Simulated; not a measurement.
The gradient vanishes at this geometry of [InCl2]+.

```xyz
3

In     0.0000     0.0000     0.0000
Cl     1.5581     0.3796    -1.5144
Cl    -1.5581    -0.3796     1.5144
```
Charge +1, spin multiplicity 1.

**Question.** Is this stationary point a minimum or a saddle point for r2SCAN/def2-TZVP with def2 ECPs, unrestricted? Give the evidence from the Hessian.

**Answer.** Minimum. Harmonic wavenumbers (cm⁻¹): 91, 91, 382, 500. No other multiplicity that converged ends lower. At this point <S²> = 0.00. Spin–orbit coupling is left out, which matters for heavy atoms.
